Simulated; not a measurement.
Input (B3LYP-D3(BJ)/def2-TZVP):

Input:
```yaml
crystal:
  periodic: [false, false, false]
  atoms:
    - {symbol: Hf, position_ang: [0.01006229, -0.03469740, -1.88013139]}
    - {symbol: C, position_ang: [0.00428404, -0.00013799, 0.31802023]}
    - {symbol: C, position_ang: [0.00249565, 0.01887646, 1.52764469]}
basis:
  gaussian:
    orbitals: def2-TZVP
hamiltonian:
  xc: b3lyp
  dispersion: d3bj
magnetization: {spin_polarized: true, initial_magnetization: 2}
relax: {f_tol: 0.002, max_steps: 150}
```

End of the output:

```
integrals: 0.03 GiB planned
733 factors; their error is unknown
mean field: 0.36 GiB planned
mean field evaluation 384: about -3375.6016 eV, gradient 2.3e-4 eV
mean field -3375.60159355 eV, -124.0510704979 hartree, gradient 6.6e-6 eV, S^2 2.004415; 0 other end points of the search recorded, 0 dependent functions left out
the calculation of the forces begins
reference -3375.60178810 eV, -124.0510776474 hartree; 13, 11 occupied and 89, 91 virtual orbitals, 733 factors
relax step  18: F+E_penalty+E_count = -3375.73363892 eV  Δ(F+E_penalty+E_count) = -2.422e-1 eV  max|allowed force component| = 6.686e-1 eV/Å  Δτ_max = 0.0460 Å  (73 SCF iters, accepted)
these checks for a lower state are left out or cut short: starts, cluster_reference, orbital_swaps, neighbouring_geometries, increment
integrals: 0.03 GiB planned
733 factors; their error is unknown
mean field: 0.36 GiB planned
mean field -3375.62642861 eV, -124.0519831696 hartree, gradient 7.6e-6 eV, S^2 2.003799; 0 other end points of the search recorded, 0 dependent functions left out
the calculation of the forces begins
reference -3375.62662278 eV, -124.0519903052 hartree; 13, 11 occupied and 89, 91 virtual orbitals, 733 factors
relax step  19: F+E_penalty+E_count = -3375.75855626 eV  Δ(F+E_penalty+E_count) = -2.492e-2 eV  max|allowed force component| = 9.058e-2 eV/Å  Δτ_max = 0.0631 Å  (83 SCF iters, accepted)
these checks for a lower state are left out or cut short: starts, cluster_reference, orbital_swaps, neighbouring_geometries, increment
integrals: 0.03 GiB planned
733 factors; their error is unknown
mean field: 0.36 GiB planned
mean field evaluation 416: about -3375.6269 eV, gradient 5.6e-5 eV
mean field -3375.62690826 eV, -124.0520007963 hartree, gradient 1.1e-5 eV, S^2 2.003828; 0 other end points of the search recorded, 0 dependent functions left out
the calculation of the forces begins
reference -3375.62710245 eV, -124.0520079329 hartree; 13, 11 occupied and 89, 91 virtual orbitals, 733 factors
relax step  20: F+E_penalty+E_count = -3375.75902660 eV  Δ(F+E_penalty+E_count) = -4.703e-4 eV  max|allowed force component| = 3.795e-3 eV/Å  Δτ_max = 0.0083 Å  (75 SCF iters, accepted)
these checks for a lower state are left out or cut short: starts, cluster_reference, orbital_swaps, neighbouring_geometries, increment
integrals: 0.03 GiB planned
733 factors; their error is unknown
mean field: 0.36 GiB planned
mean field -3375.62690834 eV, -124.0520007996 hartree, gradient 1.3e-5 eV, S^2 2.003827; 0 other end points of the search recorded, 0 dependent functions left out
the calculation of the forces begins
reference -3375.62710254 eV, -124.0520079360 hartree; 13, 11 occupied and 89, 91 virtual orbitals, 733 factors
relax step  21: F+E_penalty+E_count = -3375.75902705 eV  Δ(F+E_penalty+E_count) = -4.486e-7 eV  max|allowed force component| = 4.526e-5 eV/Å  Δτ_max = 0.0002 Å  (75 SCF iters, accepted)
integrals: 0.03 GiB planned
733 factors; their error is unknown
mean field: 0.36 GiB planned
mean field evaluation 448: about -3375.6267 eV, gradient 1.4e-1 eV
mean field -3375.62690834 eV, -124.0520007995 hartree, gradient 1.8e-6 eV, S^2 2.003827; 5 other end points of the search recorded, 0 dependent functions left out
the calculation of the forces begins
reference -3375.62710254 eV, -124.0520079360 hartree; 13, 11 occupied and 89, 91 virtual orbitals, 733 factors
Total energy: -3375.75922124 eV, -124.0568632088 hartree
Atom 0 at     0.394636    -0.026442    -1.296717 Å, force     0.000025    -0.000000    -0.000021 eV/Å
Atom 1 at    -0.794459     0.003799     0.447853 Å, force     0.000003     0.000001     0.000045 eV/Å
Atom 2 at     0.416665     0.006684     0.814398 Å, force    -0.000028    -0.000000    -0.000023 eV/Å
Dipole moment:     0.342146    -0.018577    -1.130363 e Å
```
